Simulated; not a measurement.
The numbers below are computed, except where a source is named.
The nuclear charge of neutral californium is varied continuously with 98 electrons held in [Rn] 5f10 7s2. Level of theory: Dirac Kohn-Sham, PBE, spin-unpolarised, spherical densities, finite nucleus; open shells fill j = l - 1/2 first; Fermi nuclear charge, rms radius 5.84 fm (estimated from 0.836 A^(1/3) + 0.57 fm) (a radial shooting solver on a logarithmic mesh with Libxc functionals). By the Hellmann-Feynman theorem dE/dZ = E(electron-nucleus)/Z, the electronic potential at the nucleus (averaged over a nucleus of fixed radius).

Z     E (hartree)  E(electron-nucleus)/Z (hartree)   HOMO  e(HOMO) (eV)  <r> HOMO (bohr)
97.8  -32898.9523                         -881.799  5f7/2        -0.985            1.276
98    -33075.6518                         -885.196  5f7/2        -3.082            1.241
98.2  -33253.0314                         -888.602  7s1/2        -5.217            3.798
98.4  -33431.0930                         -892.016  7s1/2        -6.536            3.666
98.6  -33609.8384                         -895.440  7s1/2        -7.925            3.549
98.8  -33789.2696                         -898.874  7s1/2        -9.378            3.445
99    -33969.3887                         -902.319  7s1/2       -10.892            3.351

The central difference of E at Z = 98 is -885.198 hartree, to compare with the third column; the second derivative is -17 hartree.

Cost: 7 timed runs behind this took 0.21 to 0.28 s of wall time each (median 0.22 s), on one thread (processor not recorded).
